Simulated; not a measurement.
Species: Th. Configuration: [Rn] 6d2 7s2. All-electron calculation, Dirac Kohn-Sham, BLYP, spin-unpolarised, spherical densities, finite nucleus; open shells are shared between the two j in proportion to 2j + 1; Fermi nuclear charge, rms radius 5.7848 fm. Program: a radial shooting solver on a logarithmic mesh with Libxc functionals.

Spin-orbit splittings of the eigenvalues, e(l+1/2) - e(l-1/2), with zeta = 2 splitting/(2l+1) and mean radii in bohr:

2p: occ. 6; splitting (eV) 3433; zeta (eV) 2289; <r> j=l-1/2 0.04745; <r> j=l+1/2 0.05741
3p: occ. 6; splitting (eV) 786.3; zeta (eV) 524.2; <r> j=l-1/2 0.1430; <r> j=l+1/2 0.1610
3d: occ. 10; splitting (eV) 161.4; zeta (eV) 64.56; <r> j=l-1/2 0.1390; <r> j=l+1/2 0.1443
4p: occ. 6; splitting (eV) 202.7; zeta (eV) 135.1; <r> j=l-1/2 0.3303; <r> j=l+1/2 0.3664
4d: occ. 10; splitting (eV) 37.49; zeta (eV) 15.00; <r> j=l-1/2 0.3643; <r> j=l+1/2 0.3753
4f: occ. 14; splitting (eV) 9.557; zeta (eV) 2.731; <r> j=l-1/2 0.3677; <r> j=l+1/2 0.3732
5p: occ. 6; splitting (eV) 46.49; zeta (eV) 30.99; <r> j=l-1/2 0.7287; <r> j=l+1/2 0.8078
5d: occ. 10; splitting (eV) 6.838; zeta (eV) 2.735; <r> j=l-1/2 0.9139; <r> j=l+1/2 0.9423
6p: occ. 6; splitting (eV) 7.856; zeta (eV) 5.237; <r> j=l-1/2 1.719; <r> j=l+1/2 1.947
6d: occ. 2; splitting (eV) 0.5171; zeta (eV) 0.2068; <r> j=l-1/2 3.069; <r> j=l+1/2 3.251

Timing: the calculation behind this took 3.8 s on one thread (processor not recorded).
